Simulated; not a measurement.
Reactions of `O[SiH](O)C[SiH2]Cl`.

Isolated molecules relaxed with PBE0-D4/def2-TZVP; ΔE leaves out vibrations. CBS: MP2 limit from def2 TZ/QZ plus the TZ coupled-cluster correction, frozen cores. This one scheme is used for every species. DFT in def2-TZVPP. Open shells (•) are unrestricted, without spin–orbit coupling. Each species was taken in one conformer, which may not be the lowest.

```tsv
reaction	CCSD(T)/CBS(def2) (kJ/mol)
`O[SiH](O)C[SiH2]Cl` → `C[SiH2]Cl` + `O[Si]O`	?
`O[SiH](O)C[SiH2]Cl` + `N[SiH2]N` → `N[SiH2]N[SiH2]Cl` + `C[SiH](O)O`	-54
`O[SiH](O)C[SiH2]Cl` → `CO[SiH](Cl)O[SiH3]`	3
`O[SiH](O)C[SiH2]Cl` + `O[SiH](O)F` → `O[SiH](O)O[SiH](O)F` + `C[SiH2]Cl`	?
`O[SiH](O)C[SiH2]Cl` → `[CH2][SiH2]Cl`• + `O[SiH]O`•	425
`O[SiH](O)C[SiH2]Cl` + CH₃NH₂ → `CNC[SiH2]Cl` + `O[SiH2]O`	?
`O[SiH](O)C[SiH2]Cl` + `CO[SiH](O)F` → `CO[SiH](F)O[SiH2]Cl` + `C[SiH](O)O`	-98
`O[SiH](O)C[SiH2]Cl` + `CC(O)(F)F` → `O[SiH2]C[SiH](O)O` + `CC(F)(F)Cl`	49
`O[SiH](O)C[SiH2]Cl` → `OC[SiH2]Cl` + `O[SiH]`	438
`O[SiH](O)C[SiH2]Cl` + `[SiH3]S` → `O[SiH](O)S[SiH3]` + `C[SiH2]Cl`	-53
```

(1) Fill in the missing values. (An estimate is asked.)

Largest T1 diagnostic: 0.016, for `O[SiH]`.

Answers

(1) The program gave: `O[SiH](O)C[SiH2]Cl` → `C[SiH2]Cl` + `O[Si]O`: +154.1 kJ/mol; `O[SiH](O)C[SiH2]Cl` + `O[SiH](O)F` → `O[SiH](O)O[SiH](O)F` + `C[SiH2]Cl`: -117.6 kJ/mol; `O[SiH](O)C[SiH2]Cl` + CH₃NH₂ → `CNC[SiH2]Cl` + `O[SiH2]O`: +110.5 kJ/mol.

Wall-clock times of runs on species here (4 to 14 atoms): PBE0-D4/def2-TZVPP single point (23 runs), 0.3 to 14 s each on 2 to 4 threads, plus one NVIDIA H100 GPU for 5 of the runs; PBE0-D4/def2-TZVP vibrational analysis (16 runs), 6 s to 2.9 min each on 2 to 4 threads. They ran on various AMD EPYC, Arm Neoverse and Intel Xeon processors (where recorded). Some hosts and some GPUs were shared, and the program was a development build.
